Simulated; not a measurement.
Species: Am36+. Configuration: [Kr] 4d10 4f13. All-electron calculation, non-relativistic Kohn-Sham, LB94 model potential, spin-polarised, spherical densities, point nucleus; open shells are filled with parallel spins first (spin-orbit coupling, left out, can overturn this in heavy ions); relativity is left out, which matters for an element this heavy. Program: a radial shooting solver on a logarithmic mesh with Libxc functionals.

Radial electron density D(r) = 4 pi r^2 rho(r):

```
   r/bohr * D(r) (the largest magnitude, 176, reaches the edge; | marks zero)
 0.001395 |   *
 0.001773 |    *
 0.002272 |       *
 0.002888 |           *
 0.003672 |               *
 0.004668 |                     *
 0.005981 |                           *
 0.007604 |                                 *
 0.009666 |                                     *
  0.01229 |                                      *
  0.01575 |                                    *
  0.02002 |                                   *
  0.02545 |                                     *
  0.03235 |                                            *
  0.04146 |                                                    *
   0.0527 |                                                      *
    0.067 |                                                 *
  0.08517 |                                              *
   0.1091 |                                                   *
   0.1387 |                                                   *
   0.1764 |                                        *
   0.2242 |                                 *
   0.2873 |                                    *
   0.3653 |                              *
   0.4643 |             *
   0.5903 |  *
   0.7564 *
   0.9616 *
```

D(r) has 4 maxima, at r = 0.0120, 0.0490, 0.123, 0.292 bohr, and minima at 0.0203, 0.0818, 0.221 bohr, inside which lie 1.92, 11.52, 31.57 electrons.

Time and hardware: the calculation behind this took 0.18 s (wall time) on one thread (processor not recorded).
